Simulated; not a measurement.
C₂H₅O₂ (SMILES COC=[OH+]), charge +1, singlet, geometry from GFN2-xTB. Base run: B3LYP/STO-3G.

The input:
Input:
```yaml
crystal:
  periodic: [false, false, false]
  atoms:
    - {symbol: C, position_ang: [-1.47911306, 0.20201824, -0.17959624]}
    - {symbol: O, position_ang: [-0.33835513, -0.62648637, -0.47029081]}
    - {symbol: C, position_ang: [0.81984470, -0.37706961, -0.06959347]}
    - {symbol: O, position_ang: [1.22790171, 0.58980123, 0.63241273]}
    - {symbol: H, position_ang: [-1.35167712, 1.20325766, -0.59699882]}
    - {symbol: H, position_ang: [-2.32544637, -0.28288392, -0.66549758]}
    - {symbol: H, position_ang: [-1.66304854, 0.25071784, 0.89592283]}
    - {symbol: H, position_ang: [1.59060464, -1.09833454, -0.36903380]}
    - {symbol: H, position_ang: [0.58880493, 1.27103228, 0.93377029]}
basis:
  gaussian:
    orbitals: STO-3G
hamiltonian:
  xc: b3lyp
total_charge: 1
```

The base run was repeated with changes; each row names its change, and settings that it needs were set with it.

```
change                                                           ΔE vs base (eV)  <S^2>
---------------------------------------------------------------  ---------------  -----
base                                                                        0.00  0.000
charge = 3; multiplicity = 1                                               46.03  0.000
charge = 2; multiplicity = 4; reference = restricted open-shell            24.43  3.750
charge = 2; multiplicity = 4                                               24.39  3.755
charge = 1; multiplicity = 5; reference = restricted open-shell            17.34  6.000
reference = unrestricted                                                    0.00  0.000
charge = 2; multiplicity = 2                                               18.01  0.775
charge = 2; multiplicity = 2; reference = restricted open-shell            18.11  0.750
charge = 1; multiplicity = 3                                                5.74  2.003
charge = 0; multiplicity = 2                                               -2.60  0.752
charge = 0; multiplicity = 2; reference = restricted open-shell            -2.59  0.750
charge = 1; multiplicity = 5                                               17.32  6.002
```

All states are at the same geometry, so the differences are vertical. Another spin state of an ion may lie lower. Anions depend strongly on diffuse functions, and one that lies above the neutral species isn't bound at this level. A row whose <S^2> is well above S(S+1) is a mixture of spin states.
